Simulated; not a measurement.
Species: Md XLII. Configuration: [Kr] 4d10 4f14 (the NIST ground configuration).

Calculated with a radial shooting solver on a logarithmic mesh with Libxc functionals: scalar-relativistic Kohn-Sham, LDA (Slater exchange, VWN5 correlation), spin-polarised, spherical densities, finite nucleus; Fermi nuclear charge, rms radius 5.89 fm (estimated from 0.836 A^(1/3) + 0.57 fm).

Energy parts (eV):
total: -944213.24
kinetic: 1164239.92
electron-nucleus: -2346201.47
Hartree: 250924.18
exchange-correlation: -13175.87

Orbitals (lengths in bohr, moments of r in powers of bohr):
1s: occ. 2; eigenvalue (eV) -147608.4; <r> 0.01181; <r^2> 0.0001990
2s: occ. 2; eigenvalue (eV) -29830.64; <r> 0.04951; <r^2> 0.002931
2p: occ. 6; eigenvalue (eV) -24173.62; <r> 0.04749; <r^2> 0.002772
3s: occ. 2; eigenvalue (eV) -8804.014; <r> 0.1279; <r^2> 0.01877
3p: occ. 6; eigenvalue (eV) -7263.465; <r> 0.1342; <r^2> 0.02094
3d: occ. 10; eigenvalue (eV) -6119.488; <r> 0.1226; <r^2> 0.01755
4s: occ. 2; eigenvalue (eV) -3354.015; <r> 0.2716; <r^2> 0.08319
4p: occ. 6; eigenvalue (eV) -2843.481; <r> 0.2950; <r^2> 0.09861
4d: occ. 10; eigenvalue (eV) -2402.176; <r> 0.3016; <r^2> 0.1042
4f: occ. 14; eigenvalue (eV) -1966.624; <r> 0.2858; <r^2> 0.09370
5s: occ. 0; eigenvalue (eV) -1704.514; <r> 0.5051; <r^2> 0.2844
5p: occ. 0; eigenvalue (eV) -1505.433; <r> 0.5479; <r^2> 0.3358

The highest occupied level is 4f at -1966.6 eV. The density falls to 0.001 e/bohr^3 at r = 0.95 bohr. Summed over all electrons, <r^2> = 3.473 bohr^2, which gives a Langevin (diamagnetic) susceptibility term of -2.75 x 10^-6 cm^3/mol.

Time and hardware: the calculation behind this took 0.21 s of wall time on one thread (processor not recorded).
